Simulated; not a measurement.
Results of a calculation; reference values are marked as such.
All-electron atom: La20+ in [Kr] 4d1 (the NIST ground configuration). Level of theory: Dirac Kohn-Sham, RPBE, spin-unpolarised, spherical densities, point nucleus; open shells fill j = l - 1/2 first (a radial shooting solver on a logarithmic mesh with Libxc functionals).

Spin-orbit splittings of the eigenvalues, e(l+1/2) - e(l-1/2), with zeta = 2 splitting/(2l+1) and mean radii in bohr:

shell  occ.  splitting (eV)  zeta (eV)  <r> j=l-1/2  <r> j=l+1/2
2p        6           413.5      275.7      0.08984      0.09593
3p        6           82.05      54.70       0.2724       0.2841
3d       10           17.74      7.095       0.2543       0.2580
4p        6           21.32      14.22       0.6181       0.6373
4d        1           4.296      1.718       0.6494       0.6550
4f        0          0.8309     0.2374       0.6535       0.6556
5p        0           8.046      5.364        1.136        1.162
5d        0           1.687     0.6750        1.216        1.223

Timing: the run behind this took 0.13 s (wall time) on one thread (processor not recorded).
